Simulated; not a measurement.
Calculated with an electronic-structure code (gas phase, PBE0-D4/def2-TZVP geometries, no zero-point term in ΔE). CCSD(T)/CBS is the MP2 limit (def2-TZVPP, def2-QZVPP) plus CCSD(T) − MP2 in def2-TZVPP, frozen cores. This one scheme is used for every species. DFT in def2-TZVPP. B3LYP here is the variant with VWN-RPA as its local correlation; programs differ in this. For Ge outer-core shells are correlated without core-valence functions, which leaves a few kJ/mol of doubt a bond. Scalar relativity is left out up to krypton. One conformer a species, not always the lowest.

Consider the ligand exchange at a Ge–N bond: `[CH3][Ge]([NH2])([OH])[F]` + HCl → `[CH3][Ge]([OH])([F])[Cl]` + NH₃.

`[CH3][Ge]([NH2])([OH])[F]`:

```xyz
11

C     1.464    0.032    0.576
Ge   -0.205    0.067   -0.387
N    -1.401   -1.155    0.183
O    -1.004    1.643   -0.460
F     0.169   -0.242   -2.064
H     1.863   -0.983    0.592
H     1.317    0.379    1.599
H     2.182    0.684    0.079
H    -1.210   -1.624    1.053
H    -2.374   -0.904    0.109
H    -0.801    2.104   -1.278
```

HCl:

Z-matrix (Å, degrees):
```
Cl
H 1 1.279
```

`[CH3][Ge]([OH])([F])[Cl]`:

```xyz
9

C     0.198   -1.348    0.032
Ge    0.116    0.559   -0.133
O    -1.446    1.159    0.387
F     0.339    1.040   -1.781
Cl    1.667    1.587    0.925
H     0.102   -1.626    1.081
H     1.152   -1.704   -0.356
H    -0.619   -1.787   -0.540
H    -1.509    2.118    0.386
```

NH₃:

Cartesian coordinates in Å:
```
N 0.145 0.145 0.193
H -0.739 0.588 -0.027
H 0.659 0.060 -0.675
H -0.064 -0.794 0.509
```

| species | B3LYP-D4 energy (Eh) |
| --- | --- |
| `[CH3][Ge]([NH2])([OH])[F]` | -2348.82826 |
| HCl | -460.83661 |
| `[CH3][Ge]([OH])([F])[Cl]` | -2753.10175 |
| NH₃ | -56.58929 |

Q: Work out ΔE.

A: ΔE = (-2753.10175) + (-56.58929) − (-2348.82826) − (-460.83661) = -0.02617 Eh = -68.7 kJ/mol. CCSD(T)/CBS gives -62.1 kJ/mol.

Largest T1 diagnostic among the species: 0.011.

In def2-TZVPP, CCSD(T) changes the Hartree–Fock value by +7.1 kJ/mol (the triples alone add −0.7 kJ/mol) and MP2 changes it by +4.4 kJ/mol.

Wall-clock times of runs on species here (2 to 11 atoms): PBE0-D4/def2-TZVPP single point (4 runs), 0.2 to 12 s each on 2 to 4 threads; CCSD(T)/def2-QZVPP single point (2 runs), 0.95 to 10 s each on 2 threads; PBE0-D4/def2-TZVP vibrational analysis (3 runs), 1.5 to 75 s each on 2 threads, plus one NVIDIA H100 GPU for one of the runs; PBE0-D4/def2-TZVP relaxation (4 runs), 0.65 to 38 s each on 2 to 4 threads, plus one NVIDIA H100 GPU for one of the runs. They ran on AMD EPYC 7R13 or Arm Neoverse V2 (where recorded). Some hosts and some GPUs were shared with other jobs. The program was a development build.
